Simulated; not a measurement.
Results of a calculation; reference values are marked as such.
All-electron atom: Ra VI in [Hg] 6p3 (the NIST ground configuration). Code: a radial shooting solver on a logarithmic mesh with Libxc functionals. Model: scalar-relativistic Kohn-Sham, LDA (Slater exchange, VWN5 correlation), spin-polarised, spherical densities, finite nucleus; open shells are filled with parallel spins first (spin-orbit coupling, left out, can overturn this in heavy ions); Fermi nuclear charge, rms radius 5.7211 fm.

Unscreened Slater integrals over Kohn-Sham orbitals (hartree). They are taken over the spin-up orbitals.

integral      value
F0(6p,6p)   0.47778
F2(6p,6p)   0.26472
F0(6p,6s)   0.51259
G1(6p,6s)   0.32843
F0(6p,5d)   0.57455
F2(6p,5d)   0.20250
G1(6p,5d)  0.066442
G3(6p,5d)  0.062478
F0(6p,5p)   0.58980
F2(6p,5p)   0.17175
G0(6p,5p)  0.030921
G2(6p,5p)  0.042668
F0(6s,6s)   0.56146
F0(6s,5d)   0.65570
G2(6s,5d)   0.12349
F0(6s,5p)   0.67759
G1(6s,5p)  0.060423
F0(5d,5d)   0.90851
F2(5d,5d)   0.48154
F4(5d,5d)   0.32659
F0(5d,5p)   0.98467
F2(5d,5p)   0.51156
G1(5d,5p)   0.63459
G3(5d,5p)   0.39896
F0(5p,5p)    1.0892
F2(5p,5p)   0.58798

Derived for the open shells (J is the average intra-shell exchange parameter used in DFT+U). 6p: J = F2/5 = 0.05294 hartree.

The calculation behind this needed 0.3 s of wall time on one thread (processor not recorded).
